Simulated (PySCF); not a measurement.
The vertical singlet excitations below were computed for one of the candidates. Computed with PySCF, TDDFT wB97X-D/def2-SVPD, vertical, gas phase, core orbitals frozen in the response. Geometries: PBE0-D3(BJ)/def2-SVP, one conformer each. Relativistic effects are left out although some hold elements past zinc.

| state | E (eV) | f | main configurations (H = HOMO, L = LUMO) |
| --- | --- | --- | --- |
| S1 | 2.56 | 0.0006 | H→L (97%) |
| S2 | 4.89 | 0.242 | H-1→L (95%) |
| S3 | 5.85 | 0.080 | H-2→L (88%) |
| S4 | 6.04 | 0.051 | H→L+1 (81%) |
| S5 | 6.48 | 0.0098 | H-3→L (49%), H-4→L (22%), H-5→L (17%) |
| S6 | 6.62 | 0.108 | H-1→L+1 (75%) |
| S7 | 6.71 | 0.017 | H→L+5 (45%), H→L+3 (25%), H→L+2 (19%) |
| S8 | 6.83 | 0.011 | H→L+2 (36%), H→L+5 (26%), H-1→L+2 (26%) |
| S9 | 6.90 | 0.012 | H→L+3 (55%), H→L+5 (14%) |
| S10 | 7.11 | 0.033 | H-1→L+2 (32%), H→L+2 (16%), H-1→L+3 (12%) |

Triplets computed (Tamm–Dancoff): 2.17, 3.09, 4.88, 5.80 eV.

Question: Which structure fits?
A. `C#CC[AsH2]`
B. `CC(=S)C[AsH2]`
C. `FC(F)C[AsH2]`
D. `C/N=C\C[AsH2]`

Answer: B. Its S1, at 2.56 eV, is the lowest among the candidates; the nearest of the others has S1 at 4.89 eV. S1 is HOMO→LUMO (97%). S1 has the pattern of n→π* at C=S. At the same level the other candidates give, for their lowest levels:
- `C#CC[AsH2]`: 6.16 eV (f 0.090); 6.26 eV (f 0.006); 6.51 eV (f 0.008); 6.52 eV (f 0.118); 6.99 eV (f 0.102); T1 5.04 eV; HOMO -8.87, LUMO 1.59 eV
- `FC(F)C[AsH2]`: 6.68 eV (f 0.089); 6.99 eV (f 0.136); 7.10 eV (f 0.078); 8.49 eV (f 0.034); 8.78 eV (f 0.001); T1 5.67 eV; HOMO -9.35, LUMO 1.83 eV
- `C/N=C\C[AsH2]`: 4.89 eV (f 0.004); 6.27 eV (f 0.123); 6.49 eV (f 0.261); 6.79 eV (f 0.055); 6.99 eV (f 0.058); T1 4.18 eV; HOMO -8.72, LUMO 1.31 eV

Conformer computed: `[CH3:1][C:2](=[S:3])[CH2:4][AsH2:5]`: C1–C2–C4–As5 90°, H–As5–C4–C2 49°, H–As5–C4–C2 -44°.

Without π bonds the low states may be Rydberg-like; a valence basis with one diffuse set may place them up to an eV too high.

Cost: 4 timed runs behind this (TDDFT wB97X-D/def2-SVPD; inputs of 9 to 13 atoms) took 35 s to 1.7 min of wall time each, on one thread of Arm Neoverse V1 or Arm Neoverse V2 (where recorded). Some hosts were shared, so the times are rough.
